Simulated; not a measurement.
Gas-phase electronic energies from the program, PBE0-D4/def2-TZVP geometries. CCSD(T)/CBS adds triple-zeta CCSD(T) − MP2 to the extrapolated MP2 energy (def2 sets, frozen cores). This one scheme is used for every species. Functionals use def2-TZVPP. Each species was taken in one conformer, which may not be the lowest.

`NCC(O)=S` + `BC` → `BCC(O)=S` + CH₃NH₂  (formal exchange of groups at a C–C bond)

```tsv
level	ΔE (kcal/mol)
PBE0	7.3
MP2/CBS(def2)	7.1
```

**Question.** What does CCSD(T)/CBS give? (Best estimate.)

**Answer.** Computed: +7.1 kcal/mol. The listed levels differ from it by 0.2, 0.0 kcal/mol.

Largest T1 diagnostic among the species: 0.016.

In def2-TZVPP, CCSD(T) changes the Hartree–Fock value by −1.2 kcal/mol (the triples alone add −0.1 kcal/mol) and MP2 changes it by −1.1 kcal/mol.

CCSD(T)/CBS has its own doubt, a few kJ/mol and more with outer-core shells, so smaller differences from it don't rank the levels.

Wall times of runs on species here: CCSD(T)/def2-TZVPP single point (4 runs), 7 s to 2.3 min each. They ran on 2 to 4 threads of AMD EPYC 7R43 or Arm Neoverse V1 (where recorded). Some shared hosts; development build.
